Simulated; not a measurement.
Species: neutral zinc. Configuration: [Ar] 3d10 4d2 (not the ground configuration).

Calculated with a radial shooting solver on a logarithmic mesh with Libxc functionals: scalar-relativistic Kohn-Sham, exchange-only r2SCAN, spin-unpolarised, spherical densities, finite nucleus; meta-GGA in the generalised Kohn-Sham scheme; Fermi nuclear charge, rms radius 3.9283 fm.

Energy parts (eV):
| part | energy |
|---|---|
| total | -48821.684 |
| kinetic | 49634.250 |
| electron-nucleus | -117403.473 |
| Hartree | 20854.790 |
| exchange | -1907.252 |

Orbitals (lengths in bohr, moments of r in powers of bohr; r(max) is where P^2 peaks; r(90%) holds 90 % of the orbital's charge):
orbital,occ.,eigenvalue (eV),<r^4>,r(90%),r(max),<1/r>
1s,2,-9566.308,0.00002991,0.0899,0.03291,30.22
2s,2,-1180.303,0.006304,0.349,0.1891,6.605
2p,6,-1022.446,0.004693,0.324,0.1522,6.464
3s,2,-144.8457,0.4668,1.02,0.5880,2.086
3p,6,-97.1011,0.6367,1.10,0.5933,1.928
3d,10,-20.8565,2.842,1.53,0.5709,1.529
4d,2,-0.5729,8290,11.8,5.630,0.1758

The highest occupied level is 4d at -0.573 eV. The density falls to 0.001 e/bohr^3 at r = 4.49 bohr. The electron density at the nucleus is 2.53e+04 e/bohr^3 (large components only). Summed over all electrons, <r^2> = 145.7 bohr^2, which gives a Langevin (diamagnetic) susceptibility term of -115 x 10^-6 cm^3/mol.

The calculation behind this took 0.08 s on one thread (processor not recorded).
